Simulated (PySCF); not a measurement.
I$_{2}$In (SMILES [I][In+][I]), charge +1, singlet, geometry from GFN2-xTB (such geometries of metal compounds can be far from the true shape) (core potentials on I, In).

PySCF was given this input:
```python
from pyscf import gto, scf, dft, solvent

mol = gto.Mole()
mol.atom = '''
    In    0.000000    0.000000    0.000000
    I    -0.000000   -0.000000   -2.718501
    I     0.000000    0.000000    2.718501
'''
mol.basis = 'def2-svp'
mol.ecp = {'I': 'def2-svp', 'In': 'def2-svp'}
mol.charge = 1
mol.spin = 0
mol.verbose = 4
mol.build()

mf = dft.RKS(mol)
mf.xc = 'pbe0'
mf = mf.PCM()
mf.with_solvent.method = 'IEF-PCM'
mf.with_solvent.eps = 35.688
mf.kernel()
mf.analyze()
```

**Question.** What does this run give for the HOMO energy, number of basis functions, total energy, nuclear repulsion energy, HOMO-LUMO gap?

**Answer.** 
```json
{
 "HOMO energy": "-8.54 eV",
 "number_of_basis_functions": "78",
 "total_energy": "-785.4711 Eh",
 "nuclear_repulsion_energy": "265.2211 Eh",
 "HOMO-LUMO gap": "3.67 eV"
}
```

**Question.** Roughly what does it cost on one core?

**Answer.** about 10 core-seconds (a rough figure).
